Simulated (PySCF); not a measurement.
Precursor series M(amd)X3, M = Zr. All species are isolated molecules in the gas phase. One relaxed conformer stands for each flexible species; it need not be the lowest.

Method: B3LYP-D3(BJ)/def2-TZVP // BP86-D3(BJ)/def2-SVP (PySCF 2.14.0). All candidates: neutral, multiplicity 1. B3LYP has the VWN-RPA correlation part, as in Gaussian. 

```json
{
  "HOMO": "-7.59 eV",
  "LUMO": "-2.60 eV",
  "HOMO–LUMO gap": "4.99 eV"
}
```

Problem. Identify which member has these values.
A) [Zr(formamidinato)(NH2)3]
B) [Zr(formamidinato)(F)3]
C) [Zr(formamidinato)(Br)3]
D) [Zr(formamidinato)(H)3]

Solution. C, [Zr(formamidinato)(Br)3]. The others give [Zr(formamidinato)(F)3]: -7.48 eV, -1.66 eV, 5.82 eV; [Zr(formamidinato)(NH2)3]: -6.17 eV, -0.48 eV, 5.69 eV; [Zr(formamidinato)(H)3]: -7.03 eV, -1.87 eV, 5.16 eV
